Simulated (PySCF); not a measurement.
In(Cl)2(OH)(OH2) (Cl2H3InO2), SMILES O.[OH][In]([Cl])[Cl] (of its parts, which are bonded in the computed structure), neutral, multiplicity 1. Atoms are numbered in the order given.

```xyz
8

In    -0.0344    -0.0206    -0.1545
Cl     1.5693     1.6337     0.3329
Cl     0.4297    -2.2954     0.2144
O     -1.5670     0.5110    -1.3860
H     -1.7963    -0.1291    -2.0730
O     -1.7617     0.7289     1.1893
H     -2.2558     0.8615     0.3423
H     -1.6175     1.6076     1.5738
```

Geometry optimised at B3LYP-D3(BJ)/def2-SVP. The structure was generated by enumeration; whether it is a known compound was not checked. The def2 effective core potentials stand for the cores of In; spin–orbit coupling is left out. The values are those of a single conformer.

These are B3LYP-D3(BJ)/def2-SVP run with PySCF values and carry that method's errors.

Frequencies are harmonic and unscaled.

```
mode  ν (cm⁻¹)  IR (km/mol)  moving atoms (share of kinetic energy)
----  --------  -----------  --------------------------------------
1           75          1.9                 O 56 %, Cl 24 %, H 13 %
2           88          8.5                Cl 73 %, In 15 %, O 11 %
3           91          4.1                Cl 38 %, In 30 %, O 25 %
4          116          5.7        O 57 %, Cl 19 %, In 14 %, H 10 %
5          197         82.3                 O 72 %, H 15 %, In 10 %
6          234         53.8                          H 88 %, O 10 %
7          300         18.5                  O 79 %, H 10 %, In 9 %
8          343         20.8                         Cl 87 %, In 9 %
9          382         58.5                        Cl 68 %, In 30 %
10         398         75.7                           H 89 %, O 9 %
11         561        131.7                          H 80 %, O 18 %
12         577         97.4                 O 78 %, In 12 %, H 10 %
13         774         67.1                          H 89 %, O 11 %
14         883        252.0                                  H 94 %
15        1592         72.9                                  H 93 %
16        3456        195.4                                  H 95 %
17        3816        119.3                                  H 94 %
18        3842         58.8                                  H 94 %
```
